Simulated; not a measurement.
The numbers below are computed, except where a source is named.
Ar4+, 14 electrons, occupied as [Ne] 3s2 4s2 (not the ground configuration).

Code: a radial shooting solver on a logarithmic mesh with Libxc functionals. Model: scalar-relativistic Kohn-Sham, exchange-only B88, spin-polarised, spherical densities, point nucleus.

Energy parts (hartree):
| part | energy |
|---|---|
| total | -520.80435 |
| kinetic | 524.18473 |
| electron-nucleus | -1202.08533 |
| Hartree | 184.96277 |
| exchange | -27.86651 |

Orbitals (lengths in bohr, moments of r in powers of bohr; r(90%) holds 90 % of the orbital's charge):
orbital  occ.  eigenvalue (hartree)      <r>   <1/r>  r(90%)
1s          2             -118.1207  0.08571   17.70   0.153
2s          2             -14.10028   0.4119   3.571   0.643
2p          6             -11.66486   0.3734   3.477   0.618
3s          2              -3.41426    1.204   1.170    1.77
4s          2              -1.32537    2.649  0.5218    3.75

The highest occupied level is 4s at -36.065 eV. The density falls to 0.001 e/bohr^3 at r = 4.08 bohr.

Run on one thread of a shared host, so times are rough (Arm Neoverse N1): 0.14 s of CPU time, 0.14 s wall, 14 iterations on 2476 mesh points.
